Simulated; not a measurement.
C₆H₈, triplet, at a GFN2-xTB geometry (a higher spin typed on purpose: for a closed-shell molecule this is an excited state). Base run: BLYP/6-31G.

The program was given this input:
Input:
```yaml
crystal:
  periodic: [false, false, false]
  atoms:
    - {symbol: C, position_ang: [0.29204972, -1.33373480, 0.37611126]}
    - {symbol: C, position_ang: [1.38596674, -0.46486984, 0.08158482]}
    - {symbol: C, position_ang: [1.16947575, 0.83789033, -0.27190093]}
    - {symbol: C, position_ang: [-0.15697248, 1.35345216, -0.38617111]}
    - {symbol: C, position_ang: [-1.29335822, 0.41863186, -0.41164593]}
    - {symbol: C, position_ang: [-1.04697997, -0.76025336, 0.58594219]}
    - {symbol: H, position_ang: [0.42643304, -2.40151465, 0.33826598]}
    - {symbol: H, position_ang: [2.38896484, -0.86311532, 0.11710703]}
    - {symbol: H, position_ang: [2.00163683, 1.50401583, -0.44409629]}
    - {symbol: H, position_ang: [-0.32770576, 2.41592597, -0.34561868]}
    - {symbol: H, position_ang: [-1.39716864, -0.04195927, -1.40249004]}
    - {symbol: H, position_ang: [-2.23303014, 0.92384547, -0.17885317]}
    - {symbol: H, position_ang: [-1.82763550, -1.51658489, 0.48127050]}
    - {symbol: H, position_ang: [-1.13258388, -0.32731124, 1.59089290]}
basis:
  gaussian:
    orbitals: 6-31G
hamiltonian:
  xc: blyp
magnetization: {spin_polarized: true, initial_magnetization: 2}
```

The base run was repeated with changes; each row names its change, and settings that it needs were set with it.

```
change                                    ΔE vs base (eV)
----------------------------------------  ---------------
base                                                 0.00
occupation = up:A:11 B:12 down:A:11 B:10             7.81
occupation = up:A:13 B:10 down:A:11 B:10             3.50
symmetry_tolerance_ang = 0.01                        0.00
occupation = up:A:12 B:11 down:A:11 B:10             0.00
```
